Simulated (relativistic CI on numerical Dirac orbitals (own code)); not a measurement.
Electric-dipole transitions in Hs XXXI

Calculated at this level of theory: Dirac-Coulomb-Breit CI, KLI orbitals optimised for each configuration, a model potential for QED, unscaled Slater integrals (own radial code, finite nucleus).

Configuration list (outside the closed core [Kr] 4d10 4f14): 5s2 5p6 5d10, 5s2 5p6 5d9 5f, 5s2 5p6 5d9 6s, 5s2 5p6 5d9 5g, 5s2 5p5 5d10 5f, 5s2 5p6 5d9 6p, 5s2 5p5 5d10 5g, 5s 5p6 5d10 5f, 5s2 5p6 5d9 6d, 5s2 5p5 5d10 6s, 5s2 5p6 5d9 7s, 5s2 5p6 5d9 6f, 5s 5p6 5d10 5g, 5s2 5p5 5d10 6p, 5s2 5p6 5d9 7p, 5s2 5p6 5d9 6g, 5s2 5p6 5d9 7d, 5p6 5d10 5f2, 5p6 5d9 5f3, 5p6 5d9 5f2 6s, 5p6 5d9 5f2 5g, 5p5 5d10 5f3, 5p6 5d9 5f2 6p, 5p5 5d10 5f2 5g. Double excitations out of closed p, d and f shells are left out; levels of such configurations are missing from the list, as are those of other unlisted configurations, and high levels can miss mixing partners. These lack a partner that the ground configuration has and come out too high: 5s2 5p6 5d9 6d, 5s2 5p5 5d10 6s, 5s2 5p6 5d9 7s, 5s2 5p6 5d9 6f, 5s2 5p5 5d10 6p.

```
λ vac (nm)                      Lower                        Upper   A (s⁻¹)  E lower (eV)  E upper (eV)
    3.1009      5s2 5p6 5d10 1S_0 [1]   5s2 5p5 5d10 6s 1P°_1 [63]  3.15e+12         0.000       399.829
    3.5778  5s2 5p6 5d9 5f 1H°_5 [20]   5s2 5p5 5d10 5f 3G_4 [127]  4.08e+12       220.198       566.737
    3.5779  5s2 5p6 5d9 5f 3H°_4 [16]   5s2 5p5 5d10 5f 3G_3 [124]  4.24e+12       211.961       558.485
    3.8613      5s2 5p6 5d10 1S_0 [1]    5s2 5p6 5d9 6p 1P°_1 [32]  2.01e+12         0.000       321.094
    4.3903      5s2 5p6 5d10 1S_0 [1]    5s2 5p6 5d9 6p 3D°_1 [29]  2.57e+12         0.000       282.404
    5.0112      5s2 5p6 5d10 1S_0 [1]    5s2 5p6 5d9 5f 1P°_1 [25]  9.43e+12         0.000       247.415
    5.8706   5s2 5p6 5d9 5f 3P°_0 [2]     5s2 5p6 5d9 5g 3D_1 [53]  1.09e+12       178.359       389.553
    5.9314   5s2 5p6 5d9 5f 3P°_1 [3]     5s2 5p6 5d9 5g 3F_2 [54]  9.03e+11       180.755       389.785
    5.9380   5s2 5p6 5d9 5f 3P°_1 [3]     5s2 5p6 5d9 5g 3D_1 [53]  1.57e+12       180.755       389.553
    6.0329   5s2 5p6 5d9 5f 3D°_2 [5]     5s2 5p6 5d9 5g 3F_2 [54]  1.19e+12       184.270       389.785
    6.0436   5s2 5p6 5d9 5f 3D°_2 [5]     5s2 5p6 5d9 5g 3G_3 [52]  7.95e+11       184.270       389.419
    6.0628   5s2 5p6 5d9 5f 3H°_5 [4]     5s2 5p6 5d9 5g 3G_4 [51]  3.73e+11       183.845       388.346
    6.0977   5s2 5p6 5d9 5f 1D°_2 [9]    5s2 5p5 5d10 5f 1D_2 [61]  9.13e+11       190.121       393.450
    6.1058   5s2 5p6 5d9 5f 1D°_2 [9]    5s2 5p5 5d10 5f 3D_3 [60]  1.15e+12       190.121       393.181
    6.1069   5s2 5p6 5d9 5f 3F°_3 [6]     5s2 5p6 5d9 5g 3G_3 [52]  9.39e+11       186.397       389.419
    6.1219   5s2 5p6 5d9 5f 3G°_4 [7]     5s2 5p6 5d9 5g 3G_3 [52]  6.46e+11       186.891       389.419
    6.1394   5s2 5p6 5d9 5f 3F°_3 [6]     5s2 5p6 5d9 5g 3G_4 [51]  7.65e+11       186.397       388.346
    6.1544   5s2 5p6 5d9 5f 3G°_4 [7]     5s2 5p6 5d9 5g 3G_4 [51]  5.14e+11       186.891       388.346
    6.1591   5s2 5p6 5d9 5f 3H°_6 [8]     5s2 5p6 5d9 5g 3G_5 [55]  5.68e+11       189.096       390.397
    6.2039  5s2 5p6 5d9 5f 3F°_4 [10]    5s2 5p5 5d10 5f 3F_4 [59]  8.63e+11       192.967       392.815
    6.2307  5s2 5p6 5d9 5f 3H°_4 [16]     5s2 5p6 5d9 5g 3I_5 [71]  1.32e+12       211.961       410.951
    6.2328   5s2 5p6 5d9 5f 3G°_4 [7]     5s2 5p6 5d9 5g 1H_5 [47]  1.00e+12       186.891       385.812
    6.2447   5s2 5p6 5d9 5f 3H°_5 [4]     5s2 5p6 5d9 5g 3I_6 [46]  1.29e+12       183.845       382.388
    6.2478  5s2 5p6 5d9 5f 3G°_3 [18]     5s2 5p6 5d9 5g 3H_4 [75]  9.98e+11       217.572       416.017
    6.2488  5s2 5p6 5d9 5f 3G°_5 [11]    5s2 5p5 5d10 5f 3F_4 [59]  6.54e+11       194.402       392.815
    6.2666  5s2 5p6 5d9 5f 3D°_3 [12]    5s2 5p5 5d10 5f 3D_3 [60]  8.84e+11       195.331       393.181
    6.2782  5s2 5p6 5d9 5f 3D°_3 [12]    5s2 5p5 5d10 5f 3F_4 [59]  7.97e+11       195.331       392.815
    6.2799  5s2 5p6 5d9 5f 3F°_4 [10]     5s2 5p6 5d9 5g 3G_5 [55]  8.37e+11       192.967       390.397
    6.3259  5s2 5p6 5d9 5f 3G°_5 [11]     5s2 5p6 5d9 5g 3G_5 [55]  5.24e+11       194.402       390.397
    6.3790   5s2 5p6 5d9 6s 3D_3 [14]   5s2 5p5 5d10 6s 3P°_2 [62]  1.52e+12       203.572       397.936
    6.3903   5s2 5p6 5d9 5g 3I_7 [44]  5s2 5p5 5d10 5g 3H°_6 [141]  1.18e+12       381.932       575.950
    6.4219  5s2 5p6 5d9 5f 3G°_4 [22]     5s2 5p6 5d9 5g 3H_5 [76]  1.22e+12       222.959       416.023
    6.4295   5s2 5p6 5d9 5f 3H°_6 [8]     5s2 5p6 5d9 5g 3I_7 [44]  1.23e+12       189.096       381.932
    6.4453  5s2 5p6 5d9 5f 1H°_5 [20]     5s2 5p6 5d9 5g 3I_6 [72]  1.26e+12       220.198       412.562
    6.4465  5s2 5p6 5d9 5f 3F°_3 [21]     5s2 5p6 5d9 5g 3G_4 [74]  9.56e+11       222.449       414.777
    6.4472  5s2 5p6 5d9 5f 3G°_5 [11]     5s2 5p6 5d9 5g 3H_6 [48]  1.14e+12       194.402       386.708
    6.4936   5s2 5p6 5d9 5f 3H°_5 [4]    5s2 5p5 5d10 5f 3G_4 [41]  7.21e+11       183.845       374.779
    6.5741   5s2 5p6 5d9 5f 3H°_6 [8]    5s2 5p5 5d10 5f 3G_5 [43]  5.61e+11       189.096       377.691
    8.8469  5s2 5p6 5d9 6p 3F°_2 [28]     5s2 5p6 5d9 6d 3G_3 [79]  6.78e+11       279.720       419.865
    8.8822  5s2 5p6 5d9 6p 3F°_3 [27]     5s2 5p6 5d9 6d 3G_4 [56]  6.68e+11       251.305       390.892
    10.622   5s2 5p6 5d9 6s 3D_3 [14]    5s2 5p6 5d9 6p 3F°_4 [30]  3.70e+11       203.572       320.294
    12.723   5s2 5p6 5d9 6d 3G_4 [56]    5s2 5p6 5d9 6f 3H°_5 [92]  3.96e+11       390.892       488.338
    13.941   5s2 5p6 5d9 6d 3G_5 [65]    5s2 5p6 5d9 6f 3H°_6 [96]  3.41e+11       402.335       491.267
    14.858  5s2 5p6 5d9 6f 3H°_6 [96]    5s2 5p6 5d9 6g 3I_7 [133]  3.41e+11       491.267       574.710
    15.112  5s2 5p6 5d9 6p 3F°_4 [30]     5s2 5p6 5d9 6d 3G_5 [65]  2.16e+11       320.294       402.335
```

Terms are leading LS components. Brackets give the number of a level in order of energy, since labels repeat. The list gives strong lines, with weight on those to low levels, without lines whose two gauges differ by over a factor of 2.5, among the lowest 195 of 4126 levels, so that lines to higher ones, which can be the strongest, are missing. Levels whose partners in the same complex of configurations lie outside the list can be far off, and so can their lines. Rates are taken at the computed energies, electric ones in the length gauge.

At this charge energies of transitions that change n are usually good to better than 1 %, and those within a shell (Δn = 0) to a few per cent.

LS names give the leading component of a level, which can be under half, so a name can repeat, a term be missing and a line seem to break the LS rules.

Time and hardware: the calculation behind this needed 3.2 s on one thread of AMD EPYC 9R45 (Zen 5). The host was shared with other jobs, which can slow a run.
